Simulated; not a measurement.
System: LuF$_{2}$ (charge +1, singlet). SMILES: [Lu+]([F])[F]
Coordinates optimised at B3LYP-D3(BJ)/def2-TZVP:
```xyz
3

Lu     0.1819     0.1130     0.0419
F     -1.1185     0.5972    -1.2376
F     -0.3166    -1.4887     0.9072
```
Charge +1, spin multiplicity 1.

Property: vertical triplet-singlet gap (E(triplet) - E(singlet); each state is the SCF solution reached for its spin), in kcal/mol. Frozen core in correlated methods unless marked; unrestricted references for open shells; no spin-orbit coupling. Frozen are the shells of the preceding noble gas and the d and f shells that filled before the atom's block. Elements after Kr use the def2 effective core potentials (scalar-relativistic). 

```
level                program  vertical triplet-singlet gap (kcal/mol)
-------------------  -------  ---------------------------------------
SVWN5/def2-TZVP      unnamed                                    132.5
PBE/def2-TZVP        unnamed                                    129.2
r2SCAN/def2-TZVP     unnamed                                    131.3
B3LYP/def2-TZVP      unnamed                                    139.1
PBE0/def2-TZVP       unnamed                                    143.3
BHLYP/def2-TZVP      unnamed                                    151.5
CAM-B3LYP/def2-TZVP  unnamed                                    147.5
wB97M-V/def2-TZVP    unnamed                                    153.4
wB97X-V/def2-TZVP    unnamed                                    155.2
B2PLYP/def2-TZVP     unnamed                                    158.3
```
